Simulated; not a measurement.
Kinetic energies: the exact non-interacting value of the Kohn-Sham orbitals and orbital-free approximations, as 100 (|E| - |E exact|)/|E exact|, negative where the magnitude is too small. Species: Al+ [Ne] 3s2; Cm55+ [Kr] 4d5; Fr4+ [Hg] 6p3; Li+ [He]; Os3+ [Xe] 4f14 5d5. Calculated with a radial shooting solver on a logarithmic mesh with Libxc functionals: non-relativistic Kohn-Sham, r2SCAN, spin-polarised, spherical densities, point nucleus; meta-GGA in the generalised Kohn-Sham scheme. Every spin shell is full or empty, so the densities are truly spherical. Functionals are evaluated on that one density, not self-consistently.

| functional | Al+ | Cm55+ | Fr4+ | Li+ | Os3+ |
|---|---|---|---|---|---|
| exact (hartree) | 241.741 | 26118.9 | 22472.1 | 7.24545 | 16289.0 |
| Thomas-Fermi | -7.68 | -4.90 | -4.47 | -9.78 | -4.71 |
| TF + vW | +57.14 | +31.79 | +29.96 | +90.22 | +31.35 |
| TF + vW/9 | -0.48 | -0.82 | -0.65 | +1.33 | -0.71 |
| TF + vW/5 | +5.28 | +2.44 | +2.41 | +10.22 | +2.50 |
| LC94 | +0.17 | -0.12 | +0.05 | +0.94 | 0.00 |
| APBEK | +0.31 | -0.09 | +0.07 | +0.83 | +0.03 |
| Perdew 92 | -0.46 | -0.81 | -0.64 | +1.35 | -0.70 |
| Thakkar | +0.03 | -0.89 | -0.78 | +1.20 | -0.78 |
| Pearson | -1.81 | -1.02 | -0.79 | -3.56 | -0.87 |
| LKT | +33.27 | +16.50 | +15.45 | +60.68 | +16.23 |
| DePristo-Kress | +0.01 | -0.32 | -0.18 | +1.30 | -0.21 |
| Ernzerhof | +0.25 | -0.57 | -0.45 | +4.89 | -0.49 |

Run times: 5 timed runs behind this took 0.05 to 0.19 s of wall time each (median 0.11 s), on one thread (processor not recorded).
